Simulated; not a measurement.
Reaction (redistribution): `[CH3][Ga]([Cl])[I]` + `ClC[TeH]` → `[Cl][Ga]([Cl])[I]` + `CC[TeH]`

Gas-phase electronic energies from the program, PBE0-D4/def2-TZVP geometries. CCSD(T)/CBS is the MP2 limit (def2-TZVPP, def2-QZVPP) plus CCSD(T) − MP2 in def2-TZVPP, frozen cores. Functionals use def2-TZVPP. Elements past krypton have def2 core potentials. For Ga, I, Te outer-core shells are correlated without core-valence functions, which leaves a few kJ/mol of doubt a bond. Scalar relativity is left out up to krypton.

Is it downhill or uphill in electronic energy at CCSD(T)/CBS, and by how much? (Best estimate.)

Computed: Downhill: ΔE = -32.3 kcal/mol.

What do these levels give: PBE-D4, BLYP-D4, r2SCAN-D4, ωB97X-V, B2PLYP, PBE, PBE0, r2SCANh, r2SCAN0, RPA@PBE/def2-TZVPP, CCSD/def2-SVP, CCSD/def2-TZVPP? (Best estimate.)

Computed: PBE-D4 -31.1, BLYP-D4 -31.1, r2SCAN-D4 -33.4, ωB97X-V -33.1, B2PLYP -33.2, PBE -30.9, PBE0 -32.9, r2SCANh -33.8, r2SCAN0 -34.4, RPA@PBE/def2-TZVPP -32.5, CCSD/def2-SVP -39.6, CCSD/def2-TZVPP -34.3 kcal/mol.

Largest T1 diagnostic among the species: 0.010.

From r2SCAN to r2SCAN0 (25 % exact exchange), in def2-TZVPP and without D4, ΔE moves by −1.1 kcal/mol. Leaving LDA and LC-ωPBE aside and taking each functional with its dispersion term where it has one, the values, not all of them listed here, spread over 3.9 kcal/mol, from BHLYP-D4 to PBE-D4. At CCSD(T), def2-SVP lies −7.1 kcal/mol from the extrapolated value and def2-TZVPP −1.5 kcal/mol.

Wall-clock times of runs on species here (4 to 9 atoms): BLYP-D4/def2-TZVPP single point (4 runs), 0.7 to 4.9 s each; CCSD(T)/def2-SVP single point (4 runs), 1.2 to 12 s each; wB97X-V/def2-TZVPP single point (4 runs), 2.9 to 22 s each; PBE0-D4/def2-TZVP vibrational analysis (4 runs), 21 s to 4.1 min each. They ran on 2 to 4 threads of Arm Neoverse V1 or Intel Xeon 6975P-C (where recorded). Some hosts were shared, so the times are rough. The program was a development build.
